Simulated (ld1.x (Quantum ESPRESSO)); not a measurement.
Pseudopotential generation for vanadium: TM, LDA (PZ), fully relativistic.

- Element: V (Z = 23)
- Generator: ld1.x (Quantum ESPRESSO) 7.5
- Type: norm-conserving Troullier–Martins (Kleinman–Bylander form)
- Functional: LDA (PZ)
- Relativity: fully relativistic
- Frozen core: [Ne]
- Valence charge: 13
- Reference configuration: 3s2 3p6 3d3 4s2 4p0
- Partial waves: 3s (bound): rc 0.90 bohr; 3p (bound): rc 1.60 bohr; 3d (bound): rc 1.80 bohr
- Local potential: the d channel
- Core correction: Bessel-smoothed model core inside 0.70 bohr

Open shells are filled in proportion to 2j + 1 (rel_dist='average').

Occupied shells without a wave of their own: 4s. They enter only through the test configuration that unscreens the potential, and ld1.x also counts them in the model core charge.

(1) Estimate the cutoffs (Ry, on a coarse ladder) from which the occupation-weighted sum of valence levels, in a spherical-Bessel basis at the reference potential, stays within 10 and 1 mRy of its value at 400 Ry.

(2) Does the potential have ghost states?

(3) Which valence shell sets the plane-wave cutoff?

(4) Tests: 3s2 3p6 3d3 4s1 4p0; 3s2 3p6 3d3 4s0 4p0; 3s2 3p6 3d2 4s0 4p0; 3s2 3p6 3d3 4s0 4p2; 3s2 3p6 3d1 4s0 4p0; 3s2 3p6 3d4 4s0 4p0; 3s2 3p6 3d2 4s2 4p1. Which has the largest error in its energy relative to the reference configuration, and how large is it?

Answers

(1) 140 Ry and 260 Ry.

(2) No extra level below or beside the all-electron valence levels (s, p1/2, p3/2, d3/2, d5/2, f tested).

(3) 3s: its level needs 180 Ry to come within 1 mRy, against 120 Ry for 4s.

(4) 3s2 3p6 3d2 4s0 4p0, with -303 meV (all-electron minus pseudo) on +51.64 eV.

ld1.x takes every shell without a wave as core, so the model core holds the 4s electrons as well and exchange and correlation see them twice. This cancels in the reference configuration, but the file is broken for other ones, and its errors say nothing about a proper core correction.

The run behind this took 1.4 s on one thread (processor not recorded).
